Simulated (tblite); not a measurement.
Computed geometry: GFN2-xTB, gas phase. One conformer each, none proved a minimum here. Atom numbers follow the mapped SMILES. Open shells are treated by occupation alone.

Task: Rank these C–Si bonds from shortest to longest.
A. C5–Si6 in `[CH:1]#[C:2][C@@:3]1([Cl:4])[C:5]([SiH2:6][F:7])=[CH:8][C@H:9]1[CH3:10]` with C3–C5–Si6–F7 167°
B. Si3–C5 in `[CH3:1][CH:2][Si@@H:3]([SiH3:4])[CH:5]([F:6])[F:7]` (doublet state) with C1–C2–Si3–Si4 -76°, C2–Si3–C5–F6 173°
C. C5–Si6 in `[CH2:1]=[C:2]([Cl:3])[C:4]#[C:5][Si@@H:6]([F:7])/[CH:8]=[CH:9]\[CH3:10]` with C5–Si6–C8–C9 56°
D. C7–Si8 in `[O:1]=[CH:2][C:3]([F:4])([CH:5]=[O:6])[CH2:7][SiH3:8]` with O1–C2–C3–F4 -163°, C2–C3–C5–O6 -63°, C2–C3–C7–Si8 42°

Result: C (1.850 Å), A (1.867 Å), D (1.923 Å), B (1.949 Å).

- 1.850 Å: drawn single, alkyne carbon to fluorine-bound silicon
- 1.867 Å: drawn single, fully substituted alkene carbon to fluorine-bound silicon
- 1.923 Å: drawn single, sp3 carbon bound to silicon to SiH3 silicon
- 1.949 Å: drawn single, ends: silicon bonded to 2 C, Si and H; carbon bonded to 2 F, Si and H

Task: Rank these C–F bonds from shortest to longest.
A. C3–F4 in `[O:1]=[CH:2][C:3]([F:4])([CH:5]=[O:6])[CH2:7][SiH3:8]` with O1–C2–C3–F4 -163°, C2–C3–C5–O6 -63°, C2–C3–C7–Si8 42°
B. C4–F5 in `[O:1]=[CH:2][CH2:3][C+:4]([F:5])[CH:6][O:7][SiH3:8]` (charge +1 and doublet state) with O1–C2–C3–C4 29°, C2–C3–C4–F5 117°, C3–C4–C6–O7 -4°, C4–C6–O7–Si8 171°
C. C5–F6 in `[CH3:1][CH:2][Si@@H:3]([SiH3:4])[CH:5]([F:6])[F:7]` (doublet state) with C1–C2–Si3–Si4 -76°, C2–Si3–C5–F6 173°

Result: B (1.321 Å), C (1.365 Å), A (1.394 Å).

- 1.321 Å: drawn single, ends: carbon bonded to 2 C and F; fluorine bonded to C
- 1.365 Å: drawn single, ends: carbon bonded to 2 F, Si and H; fluorine bonded to C
- 1.394 Å: drawn single, sp3 C–F carbon to alkyl fluorine

Task: Order the C–C distances, shortest first.
A. C2–C4 in `[CH2:1]=[C:2]([Cl:3])[C:4]#[C:5][Si@@H:6]([F:7])/[CH:8]=[CH:9]\[CH3:10]` with C5–Si6–C8–C9 56°
B. C1–C2 in `[CH3:1][CH:2][Si@@H:3]([SiH3:4])[CH:5]([F:6])[F:7]` (doublet state) with C1–C2–Si3–Si4 -76°, C2–Si3–C5–F6 173°
C. C3–C5 in `[CH:1]#[C:2][C@@:3]1([Cl:4])[C:5]([SiH2:6][F:7])=[CH:8][C@H:9]1[CH3:10]` with C3–C5–Si6–F7 167°
D. C2–C3 in `[O:1]=[CH:2][CH2:3][C+:4]([F:5])[CH:6][O:7][SiH3:8]` (charge +1 and doublet state) with O1–C2–C3–C4 29°, C2–C3–C4–F5 117°, C3–C4–C6–O7 -4°, C4–C6–O7–Si8 171°
E. C1–C2 in `[CH2:1]=[CH:2][SiH2:3][Si@:4]1([SiH3:5])[SiH2:6][CH2:7][S:8]1` with C1–C2–Si3–Si4 -111°, C2–Si3–Si4–Si5 62°

Result: E (1.323 Å), A (1.408 Å), B (1.484 Å), C (1.517 Å), D (1.544 Å).

- 1.323 Å: drawn double, terminal =CH2 carbon to alkene CH carbon
- 1.408 Å: drawn single, vinylic C–Cl carbon to alkyne carbon
- 1.484 Å: drawn single, ends: carbon bonded to C and 3 H; carbon bonded to C, Si and H
- 1.517 Å: drawn single, sp3 C–Cl carbon to fully substituted alkene carbon, in a 4-membered ring
- 1.544 Å: drawn single, ends: carbon bonded to C, O and H; carbon bonded to 2 C and 2 H

Task: Order these C–C–Si angles, narrowest first.
A. C3–C7–Si8 in `[O:1]=[CH:2][C:3]([F:4])([CH:5]=[O:6])[CH2:7][SiH3:8]` with O1–C2–C3–F4 -163°, C2–C3–C5–O6 -63°, C2–C3–C7–Si8 42°
B. C1–C2–Si3 in `[CH3:1][CH:2][Si@@H:3]([SiH3:4])[CH:5]([F:6])[F:7]` (doublet state) with C1–C2–Si3–Si4 -76°, C2–Si3–C5–F6 173°
C. C3–C5–Si6 in `[CH:1]#[C:2][C@@:3]1([Cl:4])[C:5]([SiH2:6][F:7])=[CH:8][C@H:9]1[CH3:10]` with C3–C5–Si6–F7 167°

Result: A (114.1°), B (125.7°), C (130.3°).

Timing: 6 timed runs behind this (GFN2-xTB geometry optimisation; inputs of 15 to 20 atoms) took 0.56 to 11 s of wall time each (median 1.3 s), on one thread of various Arm Neoverse and Intel Xeon processors. The hosts were shared with other jobs, which can slow a run.
